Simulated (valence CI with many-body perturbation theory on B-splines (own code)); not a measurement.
**Fm77+: input, log and results**

Computed by configuration interaction combined with many-body perturbation theory (CI+MBPT): five valence electrons over a frozen Dirac-Fock core [Ar], radial functions for each j: 5 s, 5 p, 3 d, 3 f, with the one-electron correlation potential Σ1 (screened to all orders), the two-electron term Σ2, the three-electron term Σ3, Breit, model QED; selected single and double excitations, second order for the rest, scaled by the run's own slope (own B-spline code, finite nucleus).

Command, and the settings that its task file holds:

```sh
python run_cv.py task.json out
```

```
atom Fm  Z=100  mass_number=257  rms_radius_fm=5.8852
core [Ar]
valence 3d5
avg = 1
basis = S
breit = 1
cap = 10000
capref = 1200
cscale = 1
de = 0.0
dress = 0
eps = 2e-08
extrap = 1
h = 0.27
hh = 1
l2 = 3
lcore = 6
maxit = 60
n2 = 5
natural = 0
nlev = 21
nno = [2, 2, 1, 1, 0]
nroot = 26
nsp = [3, 3, 2, 2, 0]
pt2 = 1
qed = 1
rpa = 1
s1 = 1
s2 = 1
s3 = 1
screen = 1
tol = 2e-05
whole = 1
```

It took 14 s on 1 thread of Arm Neoverse V1 (shared host).

Log. The first blocks belong to the next ion, which gives the ionisation energy. Fields: 2J, parity (1 odd), roots, reference size, generating configurations, candidates as configurations/state functions, variational space P, stored matrix elements, Davidson steps; e2 is the range of second-order energies in hartree. The first line gives the box (bohr), its intervals, the orbitals and the steps of their self-consistent field. Window is the range of levels sought, series limit the energy at which the first omitted orbital would enter, core excitation an estimate of the first excitation out of the core, left out the lowest levels not solved, and shifts from estimates the range by which levels moved from their first estimate, all in cm⁻¹.

```
rmax 1.5 intervals 54 orbitals 27 references ['3d5', '3d4 4s', '3d4 4p'] scf 3 t 0.8
2J=0 par=0 roots 2 ref 17 generators 3 cand 533/900 P 389/651 nnz 0 it 0
2J=0 par=0 roots 2 ref 17 generators 4 cand 157/266 P 469/798 nnz 0 it 0
   second order: generators 4 cand 77/119 e2 -0.00000 -0.00000
reference levels 556, estimated 10, window 2782394 1/cm; series limit 53204361, core excitation 3808436
2J=5 par=0 roots 3 ref 81 generators 3 cand 495/5346 P 349/3601 nnz 3.4e+06 it 4
2J=5 par=0 roots 3 ref 81 generators 4 cand 408/4318 P 510/5789 nnz 8.4e+06 it 4
   second order: generators 5 cand 609/9960 e2 -0.00001 -0.00000
2J=11 par=0 roots 1 ref 35 generators 1 cand 248/2368 P 286/2367 nnz 0 it 3
2J=11 par=0 roots 1 ref 35 generators 3 cand 339/2509 P 370/3329 nnz 3.2e+06 it 4
   second order: generators 3 cand 255/1547 e2 -0.00001 -0.00001
2J=7 par=0 roots 2 ref 72 generators 2 cand 501/5315 P 312/3504 nnz 3.3e+06 it 4
2J=7 par=0 roots 2 ref 72 generators 3 cand 411/4318 P 442/5365 nnz 7.8e+06 it 5
   second order: generators 3 cand 281/2457 e2 -0.00001 -0.00001
2J=3 par=0 roots 2 ref 67 generators 2 cand 511/4209 P 343/3198 nnz 2.6e+06 it 3
2J=3 par=0 roots 2 ref 67 generators 3 cand 422/3304 P 487/4691 nnz 5.5e+06 it 3
   second order: generators 4 cand 640/9624 e2 -0.00001 -0.00000
2J=9 par=0 roots 1 ref 56 generators 2 cand 506/4617 P 260/2840 nnz 2.3e+06 it 4
2J=9 par=0 roots 1 ref 56 generators 2 cand 431/3806 P 373/4379 nnz 5.4e+06 it 3
   second order: generators 3 cand 318/2267 e2 -0.00001 -0.00001
2J=1 par=0 roots 1 ref 39 generators 2 cand 466/2235 P 364/2016 nnz 0 it 3
2J=1 par=0 roots 1 ref 39 generators 2 cand 369/1663 P 478/2733 nnz 1.9e+06 it 3
   second order: generators 2 cand 255/946 e2 -0.00000 -0.00000
left out: unestimated 4551717, estimated none, shifts from estimates -185 to 130
operators 0.9
```

The Davidson iterations converged. The settings are bad on purpose, so the numbers may not be properties of the ion.

No measured spectrum was set against this ion. As an estimate, large intervals hold to a few tenths of a per cent, small ones and those within an open d or f shell to about a per cent. Only levels of the ground parity were solved; by the run's estimate the other parity begins above the list, which can be wrong where configurations are misplaced.

| Quantity | Value |
| --- | --- |
| Valence energy | -1986.221 hartree |
| Ionisation energy | 10156 eV (NIST: 10160 ± 120 eV (theoretical)) |
| Reference configurations for the orbitals | 3d5, 3d4 4s, 3d4 4p |
| Radial orbitals | 27 |
| Box radius | 1.469 bohr |
| Largest variational space | 5789 |
| Lowest levels | (3d3/2^4 3d5/2) J=5/2 0, (3d3/2^3 3d5/2^2) J=5/2 [a] 2222900, (3d3/2^3 3d5/2^2) J=11/2 2338500, (3d3/2^3 3d5/2^2) J=7/2 [a] 2342900, (3d3/2^3 3d5/2^2) J=3/2 [a] 2380700, (3d3/2^3 3d5/2^2) J=9/2 2424400, (3d3/2^3 3d5/2^2) J=5/2 [b] 2484000, (3d3/2^3 3d5/2^2) J=7/2 [b] 2529700, (3d3/2^3 3d5/2^2) J=1/2 2562200, (3d3/2^3 3d5/2^2) J=3/2 [b] 2782500 cm⁻¹ |

Levels are named by their leading jj configuration (3d3/2^4 stands for four electrons in 3d with j = 3/2), which in mixed levels can hold well under half, so a name can repeat and another be missing. Letters in brackets count levels of one name in rising energy.
